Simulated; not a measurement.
Ideal-gas functions of `O=C=[N][GeH]([F])[Cl]` at 400 K and 1 bar, from a frequency run at PBE0-D4/def2-TZVP.

Molar mass 170.09 g/mol, point group C1 (symmetry number 1), electronic degeneracy 1, moments of inertia 181.433, 368.614, 474.886 u Å². Harmonic wavenumbers (cm⁻¹, unscaled): 21, 69, 184, 214, 257, 446, 533, 641, 690, 708, 727, 739, 1461, 2255, 2376.

Use S(trans) = R[1.5 ln M + 2.5 ln T − 1.1517]; rotational temperatures θ = 24.2544 K / I; S(rot) = R[ln(√π/σ · √(T³/θAθBθC)) + 1.5]; for each mode x = 1.438777 ν̃/T, S = R[x/(eˣ − 1) − ln(1 − e⁻ˣ)] and H = RT x/(eˣ − 1); 1 cm⁻¹ = 0.0119627 kJ/mol; R = 8.31446 J/(mol·K).

Task: By hand: the entropy, in J/(mol·K).

Result: Translation 179.0. Rotation: θ = 0.1337, 0.0658, 0.0511 K, giving 124.0. Vibration, mode by mode: 29.79, 19.92, 11.90, 10.69, 9.26, 5.22, 4.07, 3.00, 2.61, 2.48, 2.35, 2.27, 0.27, 0.02, 0.02, in all 103.9. Electronic 0.0. Sum 406.9 J/(mol·K).

Task: By hand: H − E and G − E in kJ/mol, counted from the electronic energy.

Result: Zero-point energy ½ × 11321 × 0.0119627 = 67.7; thermal vibration 18.9; translation, rotation and pV give 4 RT = 13.3. H − E = 99.9 kJ/mol, and G − E = 99.9 − 400 × 406.9/1000 = -62.9 kJ/mol.

Vibration gives 26 % of the entropy, 49.7 J/(mol·K) of it from the modes under 150 cm⁻¹: soft modes count most, and the harmonic formula is weakest for them. The sum counts one conformer and one mirror image; others add a mixing term.

Wall-clock times of runs on this molecule (7 atoms): PBE0-D4/def2-TZVP relaxation, 65 s; PBE0-D4/def2-TZVP vibrational analysis, 3.6 min. They ran on 4 threads (processor not recorded). The program was a development build.
